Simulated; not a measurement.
Reactions of `[OH][Al]([F])[F]`.

Isolated molecules relaxed with PBE0-D4/def2-TZVP; ΔE leaves out vibrations. CBS: MP2 limit from def2 TZ/QZ plus the TZ coupled-cluster correction, frozen cores. This one scheme is used for every species, atoms too. DFT in def2-TZVPP. Open shells (•) are unrestricted, without spin–orbit coupling. Spin–orbit coupling would lower the free atoms: a little for Al, F, O. Elements past krypton have def2 core potentials. For I outer-core shells are correlated without core-valence functions, so the limit isn't a true one: a few kJ/mol of doubt a bond, and 10 to 20 or more in all where bonds break to atoms. One conformer a species, not always the lowest.

```
                                                     reaction  HF/CBS(def2) (kJ/mol)  PBE-D4 (kJ/mol)  CCSD(T)/CBS(def2) (kJ/mol)
                 `[OH][Al]([F])[F]` → H• + `[O][Al]([F])[F]`•                    391              534                         551
                 `[OH][Al]([F])[F]` → `[F][Al][F]`• + `[OH]`•                    404              529                         555
         `[OH][Al]([F])[F]` + NH₃ → `[NH2][Al]([F])[F]` + H₂O                     43               37                          38
     `[OH][Al]([F])[F]` + CH₃NH₂ → `C[NH][Al]([OH])[F]` + H–F                    104               83                          87
                    `[OH][Al]([F])[F]` → Al• + 2 F• + H• + O•                   1549             2130                        2139
     `[OH][Al]([F])[F]` + ethanol → `CC[O][Al]([F])[F]` + H₂O                      5                3                           1
          `[OH][Al]([F])[F]` + HCl → `[F][Al]([F])[Cl]` + H₂O                    -23              -23                         -23
          `[OH][Al]([F])[F]` + H₂S → `[F][Al]([F])[SH]` + H₂O                     31               13                          20
            `[OH][Al]([F])[F]` + HI → `[F][Al]([F])[I]` + H₂O                     -9              -15                         -16
`[OH][Al]([F])[F]` + silanol → `[OH][Al]([F])[O][SiH3]` + H–F                     22               26                          20
```

Largest T1 diagnostic: 0.018, for Al•.

Wall-clock times of runs on species here (2 to 11 atoms): PBE-D4/def2-TZVPP single point (20 runs), 0.2 to 3 s each on 2 to 4 threads; PBE0-D4/def2-TZVPP single point (20 runs), 0.15 to 3.4 s each on 2 to 4 threads; CCSD(T)/def2-TZVPP single point (20 runs), 0.25 s to 3.5 min each on 2 to 4 threads, plus one NVIDIA H100 GPU for 2 of the runs; PBE0-D4/def2-TZVP relaxation (20 runs), 0.6 to 45 s each on 2 to 4 threads; PBE0-D4/def2-TZVP vibrational analysis (19 runs), 0.8 s to 2.4 min each on 2 to 4 threads. They ran on various AMD EPYC, Arm Neoverse and Intel Xeon processors (where recorded). Some hosts and some GPUs were shared, so the times are rough. The program was a development build.
